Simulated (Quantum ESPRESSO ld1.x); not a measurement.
Results of a calculation; reference values are marked as such.
Cf12+, 86 electrons, occupied as [Hg] 5f4 6p2.

Code: ld1.x of Quantum ESPRESSO 7.5. Model: scalar-relativistic Kohn-Sham, revPBE, spin-unpolarised, spherical densities, point nucleus.

Energy parts (hartree):
part                      energy
total                 -32906.973
kinetic                39983.273
electron-nucleus      -83813.538
Hartree                11445.840
exchange-correlation    -522.547

Orbitals (lengths in bohr, moments of r in powers of bohr; <r^-3> diverges for s and p1/2; r(max) is where P^2 peaks):
orbital  occ.  eigenvalue (hartree)      <r^2>  <r^-3>    r(max)       <r^4>
1s          2              -4999.86  0.0002169       -  0.007183   1.378e-07
2s          2              -964.541   0.003215       -   0.04360  0.00001828
2p          6              -782.029   0.002992   62530   0.03807  0.00001795
3s          2              -254.235    0.02063       -    0.1240   0.0006433
3p          6              -204.373    0.02278   15560    0.1286   0.0008121
3d         10              -165.645    0.01908    1622    0.1055   0.0006329
4s          2              -72.8524    0.09385       -    0.2753     0.01256
4p          6              -56.6178     0.1117    4236    0.2977     0.01811
4d         10              -41.8657     0.1209   408.0    0.3001     0.02229
4f         14              -26.7734     0.1153   93.72    0.2574     0.02306
5s          2              -22.4823     0.3826       -    0.5616      0.2031
5p          6              -17.2570     0.4864    1101    0.6267      0.3324
5d         10              -12.1489     0.6324   92.13    0.6955      0.5808
5f          4              -7.25651     0.9685   14.79    0.8093       1.463
6s          2              -8.78636      1.477       -     1.115       2.956
6p          2              -7.14294      1.938   290.1     1.276       5.097

The highest occupied level is 6p at -194.37 eV. For comparison, the ionisation energy in NIST's Atomic Spectra Database is 225 eV (theoretical). In exact Kohn-Sham theory the highest level is minus the ionisation energy, but local and semilocal functionals leave it too shallow, through self-interaction and a potential that decays too fast; potentials with the right tail come closer. The density falls to 0.001 e/bohr^3 at r = 2.49 bohr. Summed over all electrons, <r^2> = 24.79 bohr^2, which gives a Langevin (diamagnetic) susceptibility term of -19.6 x 10^-6 cm^3/mol.

Beside tabulated values, note that spin-unpolarised runs miss the spin-polarisation part of the exchange energy of open shells, and scalar-relativistic runs lack spin-orbit coupling.

The run behind this took 0.87 s of wall time on one thread of Intel Xeon at 2.6 GHz. The host was shared, so the time is rough.
